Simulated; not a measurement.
Values are calculated unless marked as measured or tabulated.
Fr2+, 85 electrons, occupied as [Hg] 6p4 6f1 (not the ground configuration).

Code: a radial shooting solver on a logarithmic mesh with Libxc functionals. Model: scalar-relativistic Kohn-Sham, r2SCAN, spin-polarised, spherical densities, finite nucleus; open shells are filled with parallel spins first (spin-orbit coupling, left out, can overturn this in heavy ions); meta-GGA in the generalised Kohn-Sham scheme; Fermi nuclear charge, rms radius 5.6951 fm.

Energy parts (hartree):
| part | energy |
|---|---|
| total | -24249.4608 |
| kinetic | 27896.3752 |
| electron-nucleus | -60819.8800 |
| Hartree | 9101.6522 |
| exchange-correlation | -427.6082 |

Orbitals (lengths in bohr, moments of r in powers of bohr; r(90%) holds 90 % of the orbital's charge):
orbital  occ.  eigenvalue (hartree)      <r^2>  r(90%)      <r>   <1/r>
1s up       1             -3728.291  0.0003057  0.0273  0.01480   111.3
1s down     1             -3728.288  0.0003057  0.0273  0.01480   111.3
2s up       1             -684.0123   0.004599  0.0970  0.06221   26.23
2s down     1             -684.0118   0.004599  0.0970  0.06221   26.23
2p up       3             -578.4513   0.004006  0.0935  0.05719   22.50
2p down     3             -578.4494   0.004006  0.0935  0.05719   22.50
3s up       1             -169.8727    0.02944   0.235   0.1604   9.713
3s down     1             -169.8713    0.02944   0.235   0.1604   9.713
3p up       3             -140.0038    0.03100   0.245   0.1634   8.648
3p down     3             -140.0020    0.03100   0.245   0.1634   8.648
3d up       5             -111.7326    0.02577   0.230   0.1484   8.063
3d down     5             -111.7308    0.02577   0.230   0.1484   8.063
4s up       1             -42.04627     0.1382   0.501   0.3501   4.206
4s down     1             -42.04301     0.1382   0.501   0.3501   4.206
4p up       3             -32.23096     0.1594   0.541   0.3747   3.751
4p down     3             -32.22773     0.1594   0.541   0.3747   3.751
4d up       5             -21.52693     0.1763   0.580   0.3912   3.381
4d down     5             -21.52324     0.1762   0.580   0.3912   3.381
4f up       7              -9.92849     0.1864   0.621   0.3972   3.017
4f down     7              -9.92429     0.1863   0.621   0.3972   3.018
5s up       1              -9.14294     0.6317    1.06   0.7517   1.833
5s down     1              -9.13326     0.6323    1.06   0.7521   1.832
5p up       3              -6.24642     0.8078    1.21   0.8480   1.586
5p down     3              -6.23941     0.8073    1.21   0.8479   1.585
5d up       5              -3.01703      1.217    1.52    1.032   1.274
5d down     5              -3.00473      1.203    1.51    1.027   1.279
6s up       1              -1.90006      3.318    2.45    1.725  0.7526
6s down     1              -1.82349      3.277    2.44    1.712  0.7623
6p up       3              -1.23706      4.793    2.96    2.072  0.6158
6p down     1              -1.15246      4.852    2.99    2.081  0.6149
6f up       1              -0.20695      54.56    9.93    6.988  0.1885

The highest occupied level is 6f up at -5.631 eV. Spin moment in Bohr magnetons: 3.

The run behind this took 0.35 s on one thread (processor not recorded).
